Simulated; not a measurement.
Reactions of CH$_{7}$AlSn (`[CH3][AlH][SnH3]`).

Calculated with an electronic-structure code (gas phase, PBE0-D4/def2-TZVP geometries, no zero-point term in ΔE). CCSD(T)/CBS adds triple-zeta CCSD(T) − MP2 to the extrapolated MP2 energy (def2 sets, frozen cores). This one scheme is used for every species. DFT in def2-TZVPP. Elements past krypton have def2 core potentials. For Br, Se, Sn outer-core shells are correlated without core-valence functions, which leaves a few kJ/mol of doubt a bond. Scalar relativity is left out up to krypton. Each species was taken in one conformer, which may not be the lowest.

| reaction | r2SCAN-D4 (eV) | PBE-D4 (eV) | CCSD(T)/CBS(def2) (eV) |
| --- | --- | --- | --- |
| `[CH3][AlH][SnH3]` + HBr → `[Br][SnH3]` + `[CH3][AlH2]` | -0.58 | -0.48 | -0.60 |
| `[CH3][AlH][SnH3]` + `N[SiH](O)F` → `N[SiH](F)[O][SnH3]` + `[CH3][AlH2]` | 0.12 | 0.23 | 0.08 |
| `[CH3][AlH][SnH3]` + H₂Se → `[SeH][SnH3]` + `[CH3][AlH2]` | -0.28 | -0.22 | -0.32 |
| `[CH3][AlH][SnH3]` + `N[SiH3]` → `[SiH3][NH][SnH3]` + `[CH3][AlH2]` | 0.52 | 0.59 | 0.44 |
| `[CH3][AlH][SnH3]` + `[AlH2][SH]` → `[AlH2][S][SnH3]` + `[CH3][AlH2]` | -0.18 | -0.12 | -0.22 |
| `[CH3][AlH][SnH3]` + `[SiH3]S` → `[CH3][AlH][S][SiH3]` + `[SnH4]` | -0.92 | -0.83 | -0.86 |
| `[CH3][AlH][SnH3]` + `CB[SiH3]` → `C[B]([SiH3])[SnH3]` + `[CH3][AlH2]` | 0.51 | 0.50 | 0.47 |
| `[CH3][AlH][SnH3]` + HBr → `[CH3][AlH][Br]` + `[SnH4]` | -1.36 | -1.21 | -1.31 |
| `[CH3][AlH][SnH3]` + `C[SiH2]O` → `[CH3][AlH][O][SiH2]C` + `[SnH4]` | -1.28 | -1.10 | -1.24 |
| `[CH3][AlH][SnH3]` + `[F][AlH2]` → `[CH3][AlH][AlH][F]` + `[SnH4]` | 0.46 | 0.39 | 0.50 |

Largest T1 diagnostic: 0.014, for `C[B]([SiH3])[SnH3]`.

Wall-clock times of runs on species here (2 to 14 atoms): PBE-D4/def2-TZVPP single point (22 runs), 0.4 to 4.2 s each; PBE0-D4/def2-TZVP vibrational analysis (18 runs), 3 s to 3.2 min each. They ran on 2 to 4 threads of various AMD EPYC, Arm Neoverse and Intel Xeon processors (where recorded). Some hosts were shared with other jobs. The program was a development build.
